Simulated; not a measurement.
Polarisability of neutral nobelium, [Rn] 5f14 7s2, at imaginary frequency. Method: scalar-relativistic Kohn-Sham, PBE, spin-polarised, spherical densities, finite nucleus; Fermi nuclear charge, rms radius 5.9 fm (estimated from 0.836 A^(1/3) + 0.57 fm); computed with a radial shooting solver on a logarithmic mesh with Libxc functionals. Response by self-consistent Sternheimer equations with the Hartree and adiabatic LDA kernel, the relativistic mass of each level held fixed and spin-orbit coupling left out.

w (hartree)  alpha1(iw) (bohr^3)  alpha2(iw) (bohr^5)
0.00266                    109.2                 2150
0.0143                     108.2                 2132
0.0360                     102.9                 2041
0.0697                     89.32                 1793
0.118                      67.85                 1377
0.186                      45.74                919.7
0.280                      28.93                554.2
0.413                      18.12                314.4
0.605                      11.59                171.8
0.892                      7.546                90.90
1.35                       4.831                46.09
2.12                       2.870                21.69
3.59                       1.470                8.859
6.94                      0.5689                2.766
17.5                      0.1264               0.4963

Static values: alpha1 = 109.2 bohr^3 (16.18 angstrom^3; uncoupled 187.0), alpha2 = 2150 bohr^5, alpha3 = 47690 bohr^7. C6 = 1471, C8 = 142900, triple-dipole C9 = 112800 atomic units. One-pole (London) frequency 4 C6 / (3 alpha1^2) = 0.164 hartree, against 0.151 for minus the highest occupied eigenvalue. Recommended static value: 110 bohr^3 (Schwerdtfeger and Nagle, 2023 table).

Timing: the calculation behind this took 2 s on one thread (processor not recorded).
